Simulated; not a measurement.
All-electron atom: neutral polonium in [Xe] 4f14 5d10 6p6 (not the ground configuration).

All-electron calculation, scalar-relativistic Kohn-Sham, BLYP, spin-polarised, spherical densities, point nucleus. Program: a radial shooting solver on a logarithmic mesh with Libxc functionals.

Energy parts (hartree):
total: -22192.9623
kinetic: 25277.3044
electron-nucleus: -55544.8562
Hartree: 8478.3047
exchange-correlation: -403.7152

Orbitals (lengths in bohr, moments of r in powers of bohr; <r^-3> diverges for s and p1/2; r(max) is where P^2 peaks):
| orbital | occ. | eigenvalue (hartree) | <r^-3> | <r> | <r^2> | r(max) |
|---|---|---|---|---|---|---|
| 1s | 2 | -3428.797 | - | 0.01553 | 0.0003351 | 0.009470 |
| 2s | 2 | -618.9278 | - | 0.06535 | 0.005069 | 0.05522 |
| 2p | 6 | -527.8078 | 32590 | 0.05967 | 0.004358 | 0.04622 |
| 3s | 2 | -150.2949 | - | 0.1687 | 0.03256 | 0.1558 |
| 3p | 6 | -124.3653 | 7632 | 0.1711 | 0.03395 | 0.1565 |
| 3d | 10 | -98.76902 | 911.4 | 0.1551 | 0.02814 | 0.1275 |
| 4s | 2 | -35.03450 | - | 0.3700 | 0.1544 | 0.3494 |
| 4p | 6 | -26.54381 | 1903 | 0.3954 | 0.1776 | 0.3696 |
| 4d | 10 | -16.97833 | 202.3 | 0.4143 | 0.1979 | 0.3748 |
| 4f | 14 | -6.47734 | 42.12 | 0.4290 | 0.2190 | 0.3345 |
| 5s | 2 | -6.43356 | - | 0.8086 | 0.7319 | 0.7525 |
| 5p | 6 | -4.01422 | 376.6 | 0.9197 | 0.9522 | 0.8391 |
| 5d | 10 | -1.32471 | 27.82 | 1.167 | 1.568 | 0.9960 |
| 6p | 6 | -0.24562 | 36.87 | 2.698 | 8.363 | 2.234 |

The highest occupied level is 6p at -6.684 eV. The density falls to 0.001 e/bohr^3 at r = 4.82 bohr. Summed over all electrons, <r^2> = 80.04 bohr^2, which gives a Langevin (diamagnetic) susceptibility term of -63.4 x 10^-6 cm^3/mol.

Time and hardware: the calculation behind this took 0.41 s on one thread (processor not recorded).
